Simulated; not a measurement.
Reactions of `O[SiH](Cl)C1=CN1`.

Program: an electronic-structure code. Geometries: PBE0-D4/def2-TZVP. ΔE: electronic, gas phase. CCSD(T)/CBS adds triple-zeta CCSD(T) − MP2 to the extrapolated MP2 energy (def2 sets, frozen cores). This one scheme is used for every species. DFT in def2-TZVPP. One conformer a species, not always the lowest.

| reaction | PBE0-D4 (eV) | r2SCAN-D4 (eV) | ωB97M-V (eV) |
| --- | --- | --- | --- |
| `O[SiH](Cl)C1=CN1` + `F[SiH3]` → `O[SiH](Cl)[SiH2]F` + `C1=CN1` | 0.49 | 0.59 | 0.60 |
| `O[SiH](Cl)C1=CN1` + `C[SiH](O)O` → `C[Si@@H](O)O[Si@H](O)Cl` + `C1=CN1` | -0.98 | -1.01 | -1.09 |
| `O[SiH](Cl)C1=CN1` + `CCl` → `O[SiH](Cl)CCl` + `C1=CN1` | 0.40 | 0.44 | 0.36 |
| `O[SiH](Cl)C1=CN1` + `N[SiH](O)O` → `O[SiH](O)N[SiH](O)Cl` + `C1=CN1` | -0.48 | -0.47 | -0.54 |
| `O[SiH](Cl)C1=CN1` + `O[Si](O)(F)F` → `O[SiH](Cl)O[Si](O)(F)F` + `C1=CN1` | -0.94 | -0.96 | -1.04 |

**Question.** Give the CCSD(T)/CBS values in the same order. (Best estimate.)

**Answer.** The calculation gave: 0.59, -1.05, 0.39, -0.51, -1.02 eV.

Largest T1 diagnostic: 0.012, for `O[SiH](Cl)C1=CN1`.

Wall times of runs on species here: PBE0-D4/def2-TZVP vibrational analysis (8 runs), 7.5 s to 2.1 min each. They ran on 2 to 4 threads of various AMD EPYC, Arm Neoverse and Intel Xeon processors (where recorded), plus one NVIDIA H100 GPU for one of the runs. Some shared hosts and GPUs; development build.
